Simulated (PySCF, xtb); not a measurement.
C₄H₈BF, SMILES CB(C)/C=C\F. The values are those of a single conformer.

Harmonic wavenumbers (cm⁻¹) from GFN2-xTB in xtb 6.7.1 at its own minimum, in rising order: 33, 68, 117, 155, 230, 289, 304, 442, 612, 686, 729, 771, 867, 869, 881, 919, 1017, 1141, 1193, 1232, 1325, 1382, 1387, 1476, 1482, 1492, 1497, 1656, 2989, 2995, 3029, 3032, 3033, 3036, 3038, 3056.

Task: What does PySCF with B3LYP-D3(BJ)/def2-SVP give at its own minimum? (The exact figures need the calculation; the answer reports its results.)

Result: 38, 61, 106, 182, 271, 309, 330, 468, 630, 676, 744, 822, 847, 872, 932, 992, 1042, 1130, 1202, 1271, 1310, 1326, 1408, 1426, 1435, 1443, 1447, 1686, 2997, 3013, 3066, 3081, 3112, 3117, 3141, 3171. Paired by order, the mean absolute difference is 36 cm⁻¹ and the zero-point energies are 69.3 and 70.2 kcal/mol.
